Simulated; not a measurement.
A set of 12 reactions (substitution), with CCSD(T)/CBS values in kJ/mol:

```
                                                       reaction     ΔE
`C[CH](C)[AlH][NH2]` + `NB(O)F` → `CC(C)OB(N)F` + `[NH2][AlH2]`   36.2
                `C[SiH2]C(F)F` + `CCO` → `CCOC(F)F` + `C[SiH3]`  -20.2
                          `C=CNCC` + `NCBO` → `COBCN` + `C=CNC`   76.4
                    `C#C/C=C/C` + `N=CO` → `C#C/N=C/O` + `C=CC`   47.3
                     `[CH3][Ge][F]` + `SS` → `CSS` + `[F][GeH]`   48.7
         `[CH3][GeH2][CH]=O` + `NBN` → `NBNC=O` + `[CH3][GeH3]`  -48.1
          `[OH][AlH]/[CH]=C/F` + H₂S → `F/C=C\S` + `[OH][AlH2]`   71.3
                   `[SiH3]CC=S` + H₂Se → `[SiH3]C[SeH]` + `C=S`   33.0
                  `CB(N)C[SiH3]` + `NCF` → `FCNC[SiH3]` + `CBN`   94.4
                    `CCC` + `C[SiH](N)N` → `CN[SiH](C)N` + `CC`   40.9
         `[InH2][CH]1C[SiH2]1` + NH₃ → `NC1C[SiH2]1` + `[InH3]`   89.1
                   `BO/C(F)=C/C` + CH₃SH → `C/C=C(\F)SC` + `BO`  -34.1
```

Program: an electronic-structure code. Geometries: PBE0-D4/def2-TZVP. ΔE: electronic, gas phase. CCSD(T)/CBS adds triple-zeta CCSD(T) − MP2 to the extrapolated MP2 energy (def2 sets, frozen cores). This one scheme is used for every species. Double bonds are as drawn, so ΔE can hold a change between cis and trans. Functionals use def2-TZVPP. B3LYP here is the variant with VWN-RPA as its local correlation; programs differ in this. def2 core potentials past Kr. For Ge, In, Se outer-core shells are correlated without core-valence functions, which leaves a few kJ/mol of doubt a bond. Scalar relativity is left out up to krypton. One conformer a species, not always the lowest.

Problem. Give the mean, mean absolute and largest difference (level minus CCSD(T)/CBS, kJ/mol) for: r2SCAN-D4, PBE0-D4, B3LYP-D4, ωB97X-V, ωB97M-V, PBE, PBE0, HF/def2-TZVPP, SCS-MP2/def2-TZVPP, CCSD/def2-TZVPP, CCSD(T)/def2-TZVPP, HF/def2-QZVPP, MP2/def2-QZVPP, CCSD/CBS(def2). (Best estimate.)

Solution. The program gave:
```tsv
level	mean	mean absolute	largest
r2SCAN-D4	-2.7	6.0	12.8
PBE0-D4	-3.2	6.1	-16.5
B3LYP-D4	-4.7	6.9	-18.4
ωB97X-V	-5.3	7.3	-21.0
ωB97M-V	-2.8	4.4	-17.2
PBE	-4.0	6.9	-17.6
PBE0	-3.6	6.5	-18.5
HF/def2-TZVPP	-8.7	13.8	-31.3
SCS-MP2/def2-TZVPP	-2.2	2.3	-6.6
CCSD/def2-TZVPP	-1.8	3.7	-10.1
CCSD(T)/def2-TZVPP	-1.6	2.6	-7.5
HF/def2-QZVPP	-8.7	13.8	-30.6
MP2/def2-QZVPP	1.6	3.5	10.0
CCSD/CBS(def2)	-0.2	1.3	-4.0
```

The largest T1 diagnostic in the set is 0.016, for `C=S` (customary mark 0.02).

CCSD(T)/CBS is a level of theory with its own doubt, and the functionals carry their triple-zeta basis error, so these figures describe this set and don't rank the functionals.

Wall-clock times of runs on species here (3 to 16 atoms): PBE0-D4/def2-TZVPP single point (48 runs), 0.25 to 7 s each on 2 to 4 threads, plus one NVIDIA H100 GPU for 4 of the runs; B97M-V/def2-TZVPP single point (39 runs), 0.55 to 20 s each on 2 to 4 threads, plus one NVIDIA H100 GPU for 2 of the runs; MP2/def2-QZVPP single point (33 runs), 3.4 to 47 s each on 2 to 4 threads, plus one NVIDIA H100 GPU for 4 of the runs; PBE0-D4/def2-TZVP vibrational analysis (39 runs), 2.9 s to 6.8 min each on 2 to 4 threads, plus one NVIDIA H100 GPU for 2 of the runs. They ran on various AMD EPYC, Arm Neoverse and Intel Xeon processors (where recorded). Some hosts and some GPUs were shared, so the times are rough. The program was a development build.
